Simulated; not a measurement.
Relaxation of a periodic cell of 20 atoms, B$_{9}$H$_{2}$N$_{9}$ (surface hBN monolayer, adsorbate H2), to a largest force component of 0.03 eV/Å in at most 60 steps.

Computed with DFT PBE-D3(BJ), scalar-relativistic, plane waves, PAW. Settings: cutoff 420 eV, k mesh 2x2x1, gaussian smearing 0.02 eV, no spin polarisation.

```xyz
20
Lattice="7.5300 0.0000 0.0000 -3.7650 6.5212 0.0000 0.0000 0.0000 12.0000" Properties=species:S:1:pos:R:3
B 0.000 0.000 1.000
N 1.255 0.725 1.000
B -1.255 2.174 1.000
N 0.000 2.898 1.000
B -2.510 4.347 1.000
N -1.255 5.072 1.000
B 2.510 0.000 1.000
N 3.765 0.725 1.000
B 1.255 2.174 1.000
N 2.510 2.898 1.000
B 0.000 4.347 1.000
N 1.255 5.072 1.000
B 5.020 0.000 1.000
N 6.275 0.725 1.000
B 3.765 2.174 1.000
N 5.020 2.898 1.000
B 2.510 4.347 1.000
N 3.765 5.072 1.000
H 2.510 2.415 1.920
H 2.211 1.695 1.920
```

Where does it end, and by what steps?

It converged. The force dipped under the threshold on the way, but the program's further checks kept it going. Limits of this set-up: slab without dipole correction. After 15 steps the energy has fallen by 7.870 eV; H20 moved furthest, 2.03 Å. The start is strongly strained (largest force component 10 eV/Å), so its close contacts needn't be bonds. Parted: N10–H19 (1.04 → 3.09 Å).

```csv
step,energy less start (eV),largest force component (eV/Å),accepted
0,0.0000,9.948,yes
1,-2.8312,5.694,yes
2,-4.4767,3.042,yes
3,-5.7379,2.524,yes
4,-6.6857,1.651,yes
5,-7.1525,1.305,yes
6,-7.4226,0.646,yes
7,-7.6156,0.467,yes
8,-7.7542,0.224,yes
9,-7.8264,0.097,yes
10,-7.8584,0.043,yes
11,-7.8670,0.063,yes
12,-7.8683,0.105,yes
13,-7.8681,0.197,no
14,-7.8694,0.016,yes
15,-7.8696,0.014,yes
```

```xyz
20
Lattice="7.5300 0.0000 0.0000 -3.7650 6.5212 0.0000 0.0000 0.0000 12.0000" Properties=species:S:1:pos:R:3
B 0.008 0.038 0.787
N 1.263 0.763 0.784
B -1.247 2.212 0.789
N 0.008 2.937 0.788
B -2.502 4.386 0.789
N -1.247 5.110 0.789
B 2.518 0.039 0.786
N 3.773 0.763 0.786
B 1.263 2.212 0.786
N 2.518 2.937 0.785
B 0.008 4.386 0.789
N 1.263 5.110 0.788
B 5.028 0.038 0.788
N 6.283 0.763 0.788
B 3.773 2.212 0.786
N 5.028 2.937 0.789
B 2.518 4.386 0.787
N 3.773 5.110 0.788
H 2.435 2.046 3.748
H 2.143 1.375 3.919
```

Run time: 36 s on 1 thread of AMD EPYC 9R45 96-Core Processor (Zen 5), on a shared host, peak memory 0.73 GiB.
